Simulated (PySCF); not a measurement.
# Ionisation energy of Lr(63+) by level of theory

Lr(63+) [Kr] 4d4 (5D) → Lr(64+) [Kr] 4d3 (4F), as a difference of total energies. Computed with PySCF 2.14 in an uncontracted even-tempered set (18 s from 10 bohr⁻², ratio 2.5; 14 p from 14 bohr⁻², ratio 2.5; 8 d from 14 bohr⁻², ratio 2.5; 4 f from 57 bohr⁻², ratio 2.7; 3 g from 86 bohr⁻², ratio 2.7), with the spin-free X2C one-electron Hamiltonian (Gaussian nucleus). The calculations carry no spin-orbit coupling.

| method | ionisation energy (eV) |
| --- | --- |
| UHF | 4307.5 |
| PBEsol | 4308.3 |
| r2SCANh | 4308.5 |

Spin-orbit coupling is strong in these open shells (close to jj coupling). The scalar numbers leave it out and a first-order estimate fails, so it can dominate the gap to the real levels.

Breit and QED terms and the two-electron picture change are absent.

For comparison: 4360 ± 19 eV (theoretical estimate listed by NIST; NIST Atomic Spectra Database, ionization energies).
